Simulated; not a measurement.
Calculated with an electronic-structure code (gas phase, PBE0-D4/def2-TZVP geometries, no zero-point term in ΔE). CCSD(T)/CBS is the MP2 limit (def2-TZVPP, def2-QZVPP) plus CCSD(T) − MP2 in def2-TZVPP, frozen cores. This one scheme is used for every species. DFT in def2-TZVPP. B3LYP here is the variant with VWN-RPA as its local correlation; programs differ in this. Each species was taken in one conformer, which may not be the lowest.

Reaction (ligand exchange at the Si–O bond): `C[Si](O)(F)F` + `CCO` → `CCO[Si](C)(F)F` + H₂O

| level | ΔE (kcal/mol) |
| --- | --- |
| r2SCAN-D4 | -0.2 |
| ωB97X-V | -0.5 |
| B3LYP | 0.9 |
| HF/def2-TZVPP | 0.6 |
| SCS-MP2/def2-TZVPP | -0.6 |
| CCSD(T)/def2-TZVPP | -0.7 |
| HF/def2-QZVPP | 0.5 |
| MP2/CBS(def2) | -1.3 |

(1) What does CCSD(T)/CBS give? (An estimate is asked.)

Largest T1 diagnostic among the species: 0.011.

Results:

(1) Computed: -1.2 kcal/mol. The listed levels differ from it by 1.0, 0.7, 2.1, 1.8, 0.6, 0.5, 1.7, -0.1 kcal/mol.

The D4 term adds −2.1 kcal/mol with B3LYP and −1.3 kcal/mol with PBE0; it sums over pairs of atoms, weighted by their polarisabilities, and B3LYP, whose exchange is more repulsive, gets the larger term. In def2-TZVPP, CCSD(T) changes the Hartree–Fock value by −1.4 kcal/mol (the triples alone add −0.2 kcal/mol) and MP2 changes it by −1.5 kcal/mol.

CCSD(T)/CBS has its own doubt, a few kJ/mol and more with outer-core shells, so smaller differences from it don't rank the levels.

Wall-clock times of runs on species here (3 to 9 atoms): CCSD(T)/def2-QZVPP single point, 1.4 s on 2 threads; PBE0-D4/def2-TZVP vibrational analysis (3 runs), 0.8 to 72 s each on 2 to 4 threads. The processor was AMD EPYC 7B13 (where recorded). Some hosts were shared, so the times are rough. The program was a development build.
